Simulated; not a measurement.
# Molecular dynamics of ClF₂HSi

Input file:

```yaml
crystal:
  periodic: [false, false, false]
  atoms:
    - { symbol: Si, position_ang: [0.1832, 0.0, -0.436103] }
    - { symbol: Cl, position_ang: [1.19587, -5.0e-06, 1.848469] }
    - { symbol: H, position_ang: [1.647509, 4.0e-06, 0.293721] }
    - { symbol: F, position_ang: [-0.798588, 1.298021, -0.347339] }
    - { symbol: F, position_ang: [-0.798592, -1.298019, -0.347349] }
basis:
  gaussian: { orbitals: def2-SVP }
hamiltonian:
  xc: pbe
md:
  timestep: 0.5
  n_steps: 200
  ensemble: nve
  temperature: 100.0
  initial_velocities: maxwell_boltzmann
  seed: 11771
```

Run as:

```bash
$ dft run input.yaml --threads 1 --pin off --max-ram 2048MiB --backend cpu --events-out ev --progress --plain --runs-dir out
```

It starts at the highest image of a converged band. Of that band: Neighbouring images differ by up to 1.2 eV, so the band resolves the path poorly. A vibrational analysis at the climbing image gives one clearly imaginary mode, 809i cm⁻¹: a first-order saddle point.

Output, in part (one step line in 7, the closing report, with atoms numbered from 0):

```
md step     0: t =     0.00 fs  T =   100.0 K  F+E_penalty+E_count = -25826.96027385 eV  E_kin = 0.038778 eV  conserved = -25826.92149585 eV  (26 SCF iters)
md step     7: t =     3.50 fs  T =    85.0 K  F+E_penalty+E_count = -25826.95442052 eV  E_kin = 0.032946 eV  conserved = -25826.92147454 eV  (23 SCF iters)
md step    14: t =     7.00 fs  T =    65.5 K  F+E_penalty+E_count = -25826.94688793 eV  E_kin = 0.025417 eV  conserved = -25826.92147117 eV  (23 SCF iters)
md step    21: t =    10.50 fs  T =    49.1 K  F+E_penalty+E_count = -25826.94050383 eV  E_kin = 0.019023 eV  conserved = -25826.92148105 eV  (27 SCF iters)
md step    28: t =    14.00 fs  T =    27.4 K  F+E_penalty+E_count = -25826.93206805 eV  E_kin = 0.010611 eV  conserved = -25826.92145742 eV  (20 SCF iters)
md step    35: t =    17.50 fs  T =    32.5 K  F+E_penalty+E_count = -25826.93406978 eV  E_kin = 0.012600 eV  conserved = -25826.92147002 eV  (24 SCF iters)
md step    42: t =    21.00 fs  T =    52.2 K  F+E_penalty+E_count = -25826.94169442 eV  E_kin = 0.020232 eV  conserved = -25826.92146242 eV  (30 SCF iters)
md step    49: t =    24.50 fs  T =   100.6 K  F+E_penalty+E_count = -25826.96042620 eV  E_kin = 0.038998 eV  conserved = -25826.92142827 eV  (29 SCF iters)
md step    56: t =    28.00 fs  T =   222.7 K  F+E_penalty+E_count = -25827.00790987 eV  E_kin = 0.086378 eV  conserved = -25826.92153196 eV  (28 SCF iters)
md step    63: t =    31.50 fs  T =   248.5 K  F+E_penalty+E_count = -25827.01801386 eV  E_kin = 0.096372 eV  conserved = -25826.92164231 eV  (28 SCF iters)
md step    70: t =    35.00 fs  T =   352.7 K  F+E_penalty+E_count = -25827.05833985 eV  E_kin = 0.136784 eV  conserved = -25826.92155629 eV  (28 SCF iters)
md step    77: t =    38.50 fs  T =   506.0 K  F+E_penalty+E_count = -25827.11784857 eV  E_kin = 0.196214 eV  conserved = -25826.92163479 eV  (29 SCF iters)
md step    84: t =    42.00 fs  T =   627.1 K  F+E_penalty+E_count = -25827.16455170 eV  E_kin = 0.243172 eV  conserved = -25826.92137991 eV  (28 SCF iters)
md step    91: t =    45.50 fs  T =   867.0 K  F+E_penalty+E_count = -25827.25792087 eV  E_kin = 0.336190 eV  conserved = -25826.92173107 eV  (27 SCF iters)
md step    98: t =    49.00 fs  T =  1138.3 K  F+E_penalty+E_count = -25827.36387929 eV  E_kin = 0.441424 eV  conserved = -25826.92245519 eV  (27 SCF iters)
md step   105: t =    52.50 fs  T =  1032.0 K  F+E_penalty+E_count = -25827.32136080 eV  E_kin = 0.400197 eV  conserved = -25826.92116363 eV  (28 SCF iters)
md step   112: t =    56.00 fs  T =  1359.4 K  F+E_penalty+E_count = -25827.44959143 eV  E_kin = 0.527138 eV  conserved = -25826.92245372 eV  (27 SCF iters)
md step   119: t =    59.50 fs  T =  1269.5 K  F+E_penalty+E_count = -25827.41366988 eV  E_kin = 0.492297 eV  conserved = -25826.92137256 eV  (28 SCF iters)
md step   126: t =    63.00 fs  T =  1223.5 K  F+E_penalty+E_count = -25827.39599559 eV  E_kin = 0.474460 eV  conserved = -25826.92153584 eV  (27 SCF iters)
md step   133: t =    66.50 fs  T =  1258.6 K  F+E_penalty+E_count = -25827.40989785 eV  E_kin = 0.488066 eV  conserved = -25826.92183162 eV  (27 SCF iters)
md step   140: t =    70.00 fs  T =  1149.3 K  F+E_penalty+E_count = -25827.36664481 eV  E_kin = 0.445689 eV  conserved = -25826.92095591 eV  (27 SCF iters)
md step   147: t =    73.50 fs  T =  1259.8 K  F+E_penalty+E_count = -25827.41078081 eV  E_kin = 0.488529 eV  conserved = -25826.92225195 eV  (27 SCF iters)
md step   154: t =    77.00 fs  T =  1046.4 K  F+E_penalty+E_count = -25827.32701942 eV  E_kin = 0.405791 eV  conserved = -25826.92122865 eV  (28 SCF iters)
md step   161: t =    80.50 fs  T =  1135.3 K  F+E_penalty+E_count = -25827.36234760 eV  E_kin = 0.440256 eV  conserved = -25826.92209156 eV  (27 SCF iters)
md step   168: t =    84.00 fs  T =  1122.8 K  F+E_penalty+E_count = -25827.35776625 eV  E_kin = 0.435417 eV  conserved = -25826.92234902 eV  (27 SCF iters)
md step   175: t =    87.50 fs  T =   902.6 K  F+E_penalty+E_count = -25827.27114449 eV  E_kin = 0.350027 eV  conserved = -25826.92111731 eV  (28 SCF iters)
md step   182: t =    91.00 fs  T =  1078.3 K  F+E_penalty+E_count = -25827.34060621 eV  E_kin = 0.418145 eV  conserved = -25826.92246096 eV  (27 SCF iters)
md step   189: t =    94.50 fs  T =   902.3 K  F+E_penalty+E_count = -25827.27120336 eV  E_kin = 0.349878 eV  conserved = -25826.92132575 eV  (28 SCF iters)
md step   196: t =    98.00 fs  T =   907.9 K  F+E_penalty+E_count = -25827.27359881 eV  E_kin = 0.352083 eV  conserved = -25826.92151629 eV  (25 SCF iters)
md step   200: t =   100.00 fs  T =   828.2 K  F+E_penalty+E_count = -25827.24232213 eV  E_kin = 0.321170 eV  conserved = -25826.92115250 eV  (25 SCF iters)
Total energy: -25827.24235406 eV, -949.1336501780 hartree
Atom 0 at    -0.064834    -0.008905    -1.105380 Å, force    -0.309301     0.193032     0.411038 eV/Å
Atom 1 at     1.392613     0.019996     2.234962 Å, force     1.234220    -0.123506     1.376944 eV/Å
Atom 2 at     2.341405    -0.087216     3.221656 Å, force    -1.257721     0.133430    -1.391370 eV/Å
Atom 3 at    -0.800052     1.207841    -0.263617 Å, force     0.236053     0.181962    -0.253381 eV/Å
Atom 4 at    -0.834393    -1.227369    -0.318213 Å, force     0.096749    -0.384918    -0.143231 eV/Å
Dipole moment:     0.409079    -0.029218     0.064607 e Å
```

All steps were run. The conserved energy stayed within 0.2 meV per atom of its start (net change 0.069 meV per atom), so the integration is sound. The kinetic energy rose, since the run started high on the potential surface and went downhill. It ends in pieces (ClH + F2Si), so much of that is their flight and rotation, not heat. A run of 0.1 ps of so small a system gives no equilibrium averages. The orbitals stay closed-shell, which can raise the energy where a bond breaks towards radicals; this wasn't checked here.

Between its relaxed ends the band would form Cl2–H3 and break Si1–Cl2, Si1–H3. These pairs go: Cl2–H3 1.62 → 1.37 Å, Si1–Cl2 2.50 → 3.64 Å, Si1–H3 1.64 → 4.95 Å. In the last frame they stand as after the step (other bonds may differ from the relaxed reactants and products). It ends as ClH + F2Si. Pairs count as bonded within 1.25 times the sum of covalent radii (0.12 Å more for H–H).

Last frame:

```xyz
5
Properties=species:S:1:pos:R:3
Si -0.065 -0.009 -1.105
Cl 1.393 0.020 2.235
H 2.341 -0.087 3.222
F -0.800 1.208 -0.264
F -0.834 -1.227 -0.318
```

Run time: 4.1 min on 1 thread of AMD EPYC 7R43 64-Core Processor (Zen 3), with other jobs on the host, peak memory 0.13 GiB.
